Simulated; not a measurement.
The germanium ion Ge+, 31 electrons, occupied as [Ar] 3d10 4s2 4p1 (the NIST ground configuration). Method: Dirac Kohn-Sham, PBE, spin-unpolarised, spherical densities, point nucleus; open shells are shared between the two j in proportion to 2j + 1; computed with a radial shooting solver on a logarithmic mesh with Libxc functionals.

Spin-orbit splittings of the eigenvalues, e(l+1/2) - e(l-1/2), with zeta = 2 splitting/(2l+1) and mean radii in bohr:

| shell | occ. | splitting (eV) | zeta (eV) | <r> j=l-1/2 | <r> j=l+1/2 |
|---|---|---|---|---|---|
| 2p | 6 | 31.87 | 21.25 | 0.1812 | 0.1848 |
| 3p | 6 | 4.276 | 2.851 | 0.6398 | 0.6505 |
| 3d | 10 | 0.5857 | 0.2343 | 0.7318 | 0.7371 |
| 4p | 1 | 0.2436 | 0.1624 | 2.529 | 2.568 |

The run behind this needed 0.17 s (wall time) on one thread (processor not recorded).
